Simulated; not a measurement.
The numbers below are computed, except where a source is named.
All-electron atom: the francium ion Fr58+ in [Ar] 3d10 4s1. Level of theory: scalar-relativistic Kohn-Sham, PBEsol, spin-polarised, spherical densities, finite nucleus; open shells are filled with parallel spins first (spin-orbit coupling, left out, can overturn this in heavy ions); Fermi nuclear charge, rms radius 5.6951 fm (a radial shooting solver on a logarithmic mesh with Libxc functionals).

Normalised radial functions P(r) = r R(r), r in bohr:

```
   r/bohr * 3s down, o 3p down, + 4s down (the largest magnitude, 2.88, reaches the edge; | marks zero, & curves that meet)
0.0006522                             o +*
0.0008225                             o + *
 0.001046                             o  + *
 0.001319                             o  +  *
 0.001663                             o   + *
 0.002114                             |o  +  *
 0.002666                             |o   +  *
 0.003389                             |o   +   *
 0.004274                             | o   +   *
 0.005434                             | o   +   *
 0.006853                             |  o  +   *
 0.008642                             |    &   *
  0.01099                             |   + o*
  0.01385                             | + *    o
  0.01761                             &          o
  0.02221                       * +   |            o
  0.02824                  *   +      |              o
  0.03561              *     +        |               o
  0.04491             *      +        |            o
  0.05709                  *     +    |      o
    0.072                           o*|+
  0.09153                o            |        +  *
   0.1154       o                     |            +         *
   0.1467   o                         |         +                *
   0.1851      o                     +|                      *
   0.2334              o+             |              *
   0.2967         +            o      |     *
   0.3741            +              o | *
   0.4756                    +        &
   0.5998                          +  &
   0.7625                             &
   0.9616                             &
```

3s down: eigenvalue -7798.6 eV, 2 radial nodes at r = 0.0173, 0.0739 bohr, <r> = 0.157 bohr, 90 % of the charge inside 0.230 bohr. 3p down: eigenvalue -6986.4 eV, 1 radial node at r = 0.0690 bohr, <r> = 0.159 bohr, 90 % of the charge inside 0.237 bohr. 4s down (empty): eigenvalue -3881.0 eV, 3 radial nodes at r = 0.0170, 0.0694, 0.182 bohr, <r> = 0.309 bohr, 90 % of the charge inside 0.436 bohr.

Timing: the calculation behind this took 0.16 s of wall time on one thread (processor not recorded).
